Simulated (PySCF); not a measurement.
Ga(Cl)3(SH2) (Cl₃GaH₂S), SMILES S.[Cl][Ga]([Cl])[Cl] (of its parts, which are bonded in the computed structure), neutral, multiplicity 1. Atoms are numbered in the order given.

```xyz
7

Ga     0.2366     0.1643    -0.0135
Cl     1.4741    -0.9226    -1.3827
Cl     0.6320    -0.1017     2.0837
Cl    -0.5833     2.0492    -0.6175
S     -1.8396    -1.2270    -0.1554
H     -1.3475    -2.2416     0.5854
H     -2.4408    -0.6427     0.9016
```
Charge 0, spin multiplicity 1.

The structure is a stationary point at ωB97X-D3(BJ)/def2-SVP. The geometry has at least one imaginary mode, so it is a saddle point at that level. The structure was generated by enumeration; whether it is a known compound was not checked.

Computed with PBE/def2-TZVP run with PySCF.

ESP charges are fitted to the potential on shells at 1.4 to 2.0 van der Waals radii. Atomic charges (e):

| atom | ESP fit | IAO | meta-Löwdin | Mulliken | Löwdin |
|---|---|---|---|---|---|
| Ga1 | 0.35 | 0.60 | [?] | 0.48 | -1.09 |
| Cl2 | -0.20 | -0.31 | [?] | -0.25 | 0.19 |
| Cl3 | -0.25 | -0.32 | [?] | -0.26 | 0.17 |
| Cl4 | -0.19 | -0.31 | [?] | -0.25 | 0.19 |
| S5 | -0.08 | 0.05 | [?] | -0.14 | 0.37 |
| H6 | 0.18 | 0.14 | [?] | 0.21 | 0.08 |
| H7 | 0.18 | 0.14 | [?] | 0.21 | 0.08 |

Problem. Complete the blanks. (An estimate is asked for; the answer gives what the named calculation found.)

Solution. 
- Ga1, meta-Löwdin: 0.53
- Cl2, meta-Löwdin: -0.28
- Cl3, meta-Löwdin: -0.30
- Cl4, meta-Löwdin: -0.28
- S5, meta-Löwdin: 0.05
- H6, meta-Löwdin: 0.15
- H7, meta-Löwdin: 0.15
